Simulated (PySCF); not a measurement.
Geometry:
```json
{"atom": "Hf1", "x (Å)": "-0.291", "y (Å)": "0.021", "z (Å)": "-0.232"}
{"atom": "C2", "x (Å)": "-0.664", "y (Å)": "2.156", "z (Å)": "-0.702"}
{"atom": "C3", "x (Å)": "-2.190", "y (Å)": "-0.840", "z (Å)": "0.528"}
{"atom": "C4", "x (Å)": "0.196", "y (Å)": "-0.989", "z (Å)": "-2.146"}
{"atom": "O5", "x (Å)": "1.167", "y (Å)": "-0.154", "z (Å)": "1.044"}
{"atom": "Si6", "x (Å)": "2.410", "y (Å)": "-0.302", "z (Å)": "2.135"}
{"atom": "H7", "x (Å)": "0.245", "y (Å)": "2.683", "z (Å)": "-1.046"}
{"atom": "H8", "x (Å)": "-1.055", "y (Å)": "2.718", "z (Å)": "0.166"}
{"atom": "H9", "x (Å)": "-1.416", "y (Å)": "2.245", "z (Å)": "-1.509"}
{"atom": "H10", "x (Å)": "-2.096", "y (Å)": "-1.415", "z (Å)": "1.465"}
{"atom": "H11", "x (Å)": "-2.928", "y (Å)": "-0.036", "z (Å)": "0.712"}
{"atom": "H12", "x (Å)": "-2.634", "y (Å)": "-1.516", "z (Å)": "-0.228"}
{"atom": "H13", "x (Å)": "0.512", "y (Å)": "-2.040", "z (Å)": "-2.014"}
{"atom": "H14", "x (Å)": "-0.691", "y (Å)": "-0.998", "z (Å)": "-2.809"}
{"atom": "H15", "x (Å)": "1.005", "y (Å)": "-0.475", "z (Å)": "-2.696"}
{"atom": "H16", "x (Å)": "2.063", "y (Å)": "0.410", "z (Å)": "3.402"}
{"atom": "H17", "x (Å)": "3.658", "y (Å)": "0.292", "z (Å)": "1.569"}
{"atom": "H18", "x (Å)": "2.652", "y (Å)": "-1.745", "z (Å)": "2.438"}
```

PySCF calculation with geometry: PBE0-D3(BJ)/def2-SVP and σ from GIAO-PBE0/pcSseg-1 (def2-TZVP on Hf); one conformer, isolated molecule, scalar relativity only through the core potential, fast rotation and ring inversion assumed for equivalent nuclei.

Referencing at the same level of theory: 13C, 1H, 29Si against TMS; 17O against H2O.

```json
{"atoms": "O5", "nucleus": "17O", "count": "1", "δ (ppm)": "223.0"}
{"atoms": "Si6", "nucleus": "29Si", "count": "1", "δ (ppm)": "?"}
{"atoms": "C2/C3/C4", "nucleus": "13C", "count": "3", "δ (ppm)": "30.1"}
{"atoms": "H7/H8/H9/H10/H11/H12/H13/H14/H15", "nucleus": "1H", "count": "9", "δ (ppm)": "0.48"}
{"atoms": "H16/H17/H18", "nucleus": "1H", "count": "3", "δ (ppm)": "?"}
```

Task: Fill in the missing shifts.

Result: 
- H16/H17/H18: 5.21 ppm, hydrogen on a silicon bonded to O
- Si6: -38.8 ppm, silicon bonded to O, 3 H

Hf is described by an effective core potential, so it has no shielding of its own here; spin–orbit effects on the atoms bonded to it, which can be large, are absent, and the values of these neighbours are rough. Shifts are as computed, not scaled to solution data. Of 1309 compounds with measured shifts, 239 miss one by over three times the rms of a fit or turn the order of signals round; such compounds aren't used in these exercises. Experimental scales use liquid or dissolved standards, which lie at an offset from isolated H2O (liquid H2O: subtract about 36 ppm).

Cost: the PBE0/pcSseg-1 Hf:def2-TZVP NMR shielding run behind this (18 atoms in its input) took 44 s of wall time on one thread of Arm Neoverse V1, with a peak memory of 1.1 GiB. The host was shared with other jobs.
